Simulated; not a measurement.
`CCCCCCCCCCCCCCCC[Si](Cl)(Cl)Cl` with charge -1. The state is a doublet with charge -1. Geometry PBE-D4/def2-SVP, that of the neutral singlet; atoms count from 1.

```xyz
53

C    -4.421    4.712    4.110
C    -4.765    3.235    4.310
C    -4.529    2.375    3.063
C    -4.860    0.893    3.263
C    -4.736    0.028    1.998
C    -3.349    0.002    1.337
C    -2.226   -0.533    2.235
C    -0.843   -0.580    1.571
C    -0.726   -1.567    0.400
C     0.699   -1.751   -0.141
C     1.304   -0.497   -0.786
C     2.729   -0.680   -1.331
C     2.835   -1.605   -2.551
C     4.261   -1.800   -3.087
C     4.886   -0.535   -3.688
C     6.334   -0.707   -4.180
Si    6.596   -1.779   -5.696
Cl    8.492   -1.436   -6.460
Cl    5.200   -1.305   -7.154
Cl    6.443   -3.810   -5.302
H    -4.602    5.307    5.029
H    -3.353    4.844    3.833
H    -5.028    5.161    3.296
H    -5.828    3.137    4.624
H    -4.167    2.822    5.154
H    -5.136    2.778    2.219
H    -3.468    2.487    2.745
H    -5.901    0.806    3.648
H    -4.215    0.481    4.071
H    -5.479    0.382    1.249
H    -5.034   -1.015    2.247
H    -3.415   -0.618    0.417
H    -3.075    1.022    0.985
H    -2.499   -1.553    2.592
H    -2.156    0.095    3.150
H    -0.572    0.445    1.232
H    -0.084   -0.852    2.339
H    -1.116   -2.556    0.731
H    -1.390   -1.247   -0.434
H     0.693   -2.583   -0.878
H     1.365   -2.088    0.687
H     1.314    0.329   -0.043
H     0.637   -0.152   -1.610
H     3.384   -1.072   -0.519
H     3.138    0.320   -1.589
H     2.418   -2.603   -2.296
H     2.187   -1.210   -3.367
H     4.251   -2.606   -3.851
H     4.915   -2.177   -2.267
H     4.253   -0.176   -4.529
H     4.879    0.281   -2.934
H     6.774    0.274   -4.462
H     6.988   -1.122   -3.381
```

Single mean-field runs in def2-TZVP are fitted with def2-universal-jkfit. The highest occupied level of the charge -1 doublet lies above zero (up to 2.38 eV). By energy differences it is unbound by 1.30 eV (vertical, to the charge 0 singlet, at PBE0-D4/def2-TZVP) and held by the finite basis.

Q: Estimate the Mulliken populations of the heavy atoms from the PBE0/def2-TZVP orbitals of the program.

A: 
```csv
atom,charge (e),spin (α − β)
C1,-0.25,-0.11
C2,-0.05,-0.09
C3,-0.12,-0.12
C4,-0.16,-0.03
C5,-0.12,0.00
C6,-0.23,-0.01
C7,-0.07,-0.12
C8,-0.15,-0.04
C9,-0.19,0.00
C10,-0.21,0.01
C11,-0.18,-0.01
C12,-0.19,0.00
C13,-0.19,0.00
C14,-0.19,-0.01
C15,-0.19,-0.02
C16,-0.29,-0.01
Si17,0.42,0.45
Cl18,-0.32,0.05
Cl19,-0.33,0.06
Cl20,-0.32,0.06
```
Mulliken values and Mayer orders depend strongly on the basis.

Q: Where does the spin sit?

A: Summed by element: C -0.57, Si 0.45, Cl 0.16, H 0.96, of 1 unpaired in all. Largest on single atoms: Si17 0.45, C3 -0.12, C7 -0.12.

Q: And the Mayer bond orders between bonded heavy atoms (over 0.3)?

A: C1–C2 1.04 (1.53 Å); C2–C3 1.05 (1.53 Å); C3–C4 1.02 (1.53 Å); C4–C5 1.00 (1.54 Å); C5–C6 1.00 (1.54 Å); C6–C7 1.02 (1.53 Å); C7–C8 1.03 (1.54 Å); C8–C9 1.02 (1.54 Å); C9–C10 1.01 (1.54 Å); C10–C11 1.02 (1.53 Å); C11–C12 1.00 (1.54 Å); C12–C13 1.02 (1.53 Å); C13–C14 1.01 (1.54 Å); C14–C15 1.02 (1.53 Å); C15–C16 0.99 (1.54 Å); C16–Si17 0.88 (1.87 Å); Si17–Cl18 0.97 (2.07 Å); Si17–Cl19 0.94 (2.07 Å); Si17–Cl20 0.95 (2.07 Å).
